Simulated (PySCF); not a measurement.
Al(Cl)2(OH)(NH3) (AlCl2H4NO), SMILES N.[OH][Al]([Cl])[Cl] (of its parts, which are bonded in the computed structure), neutral, multiplicity 1.

Geometry: r2SCAN-D4/def2-SVP. The structure was generated by enumeration; whether it is a known compound was not checked. One conformer was computed; it need not be the lowest.

Two levels are set side by side: TDA-PBE/def2-SVPD (PySCF) and TDA-ωB97X/def2-SVPD (PySCF). Vertical, same geometry. The lowest singlet is HOMO→LUMO 100 % with PBE and HOMO→LUMO 61 %, HOMO→LUMO+1 11 % with the other functional; states are paired by order. Differences are taken from unrounded values.

```csv
quantity,TDA-ωB97X
lowest singlet excitation (eV),7.54
lowest triplet excitation (TDA) (eV),7.32
first bright state (f over 0.05) (eV),8.01
its oscillator strength,0.11
```

Q: What does TDA-PBE give, and how far is it from TDA-ωB97X? (Estimate from the structure and the level; the computed values follow.)

A: 
```csv
quantity,TDA-PBE,TDA-PBE minus TDA-ωB97X
lowest singlet excitation (eV),5.43,-2.11
lowest triplet excitation (TDA) (eV),5.37,-1.95
first bright state (f over 0.05) (eV),6.19,-1.82
its oscillator strength,0.08,-0.03
```

Functionals without exact exchange tend to place singlet excitations lower, as here. Differences between two approximate levels are no errors against the true value.

Rough cost on one machine, each run with all the roots and properties that it gave: TDA-ωB97X against TDA-PBE about 4 times.
